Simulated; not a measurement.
The gradient vanishes at this geometry of Se2Cl2 (point group C2v).

```xyz
4

Se    -1.0444     0.0000    -1.2087
Se    -1.0444     0.0000     1.2087
Cl     1.0444     0.0000    -1.6407
Cl     1.0444     0.0000     1.6407
```
Charge 0, spin multiplicity 1.

Problem. Is this stationary point a minimum or a saddle point for frozen-core MP2/def2-TZVP, restricted as run? Give the evidence from the Hessian.

Solution. First-order saddle, 106i cm⁻¹. Vibrational wavenumbers (cm⁻¹): 106i, 133, 161, 263, 447, 451. The lowest imaginary mode moves mainly Cl4, Cl3, Se2, Se1. Stepping along it and relaxing lowers the energy by 16.4 kcal/mol: the network is kept, and the end is a twisted (dihedral 86°) chain Cl–Se–Se–Cl, SMILES Cl[Se][Se]Cl (that point against this one: Se–Se 2.23 against 2.42 Å; Cl–Se 2.18 against 2.13 Å; Cl–Se–Se–Cl torsions 86° against 0°), and the point group is then C2 (minimum).
